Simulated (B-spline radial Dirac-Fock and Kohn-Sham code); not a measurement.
**X-ray scattering factor of Pu⁵⁹⁺**

System: the Pu⁵⁹⁺ ion in the configuration 1s2 2s2 2p6 3s2 3p6 3d10 4s2 4p5.

The run's input, task.json:

```json
{"items": [{
  "Z": 94,
  "q": 59,
  "cfg": [[1, 0, 2], [2, 0, 2], [2, 1, 6], [3, 0, 2], [3, 1, 6], [3, 2, 10], [4, 0, 2], [4, 1, 5]],
  "A": 244,
  "rrms": 5.8948,
  "do": ["scatter"],
  "s": [0.0, 0.06, 0.08, 0.1, 0.12, 0.14, 0.18, 0.22, 0.26, 0.32, 0.39, 0.48, 0.59, 0.72, 0.88, 1.08, 1.32, 1.61, 1.97, 2.41, 2.95, 3.6, 4.4],
  "pz": [0, 0.1, 0.2, 0.3, 0.4, 0.5, 0.6, 0.8, 1.0, 1.2, 1.4, 1.6, 1.8, 2.0, 2.5, 3.0, 4.0, 5.0, 7.0, 10.0, 15.0, 20.0, 30.0, 40.0, 60.0, 100.0],
  "hv_scatter": [1000, 2000, 8047.8, 10000, 17479.3, 20000, 50000, 100000]
}]}
```

Command: `python xray_run.py task.json out`

Model: relativistic Hartree-Fock (Dirac-Fock) wave functions, averaged over the configuration. Program: a radial atomic solver. f₀ is the Fourier transform of the spherical electron density, S the Waller-Hartree incoherent function, and s = sin θ/λ.

```
s (Å⁻¹)      f₀       S
      0  35.000   0.000
   0.06  34.971   0.029
   0.08  34.949   0.052
    0.1  34.921   0.080
   0.12  34.886   0.116
   0.14  34.845   0.157
   0.18  34.744   0.258
   0.22  34.618   0.383
   0.26  34.469   0.532
   0.32  34.202   0.795
   0.39  33.826   1.158
   0.48  33.250   1.705
   0.59  32.419   2.470
   0.72  31.285   3.472
   0.88  29.721   4.788
   1.08  27.614   6.461
   1.32  25.038   8.407
   1.61  22.094  10.584
   1.97  18.929  12.977
   2.41  15.847  15.434
   2.95  12.935  17.894
    3.6  10.205  20.382
    4.4   7.737  22.982
```

f₀ starts at the number of electrons, 35, and has fallen to half at s ≈ 2.17 Å⁻¹. The sum of ⟨r²⟩ over the electrons is 1.081 bohr².

Values without a named source are computed, but for edge energies of neutral atoms, which are taken from tables.
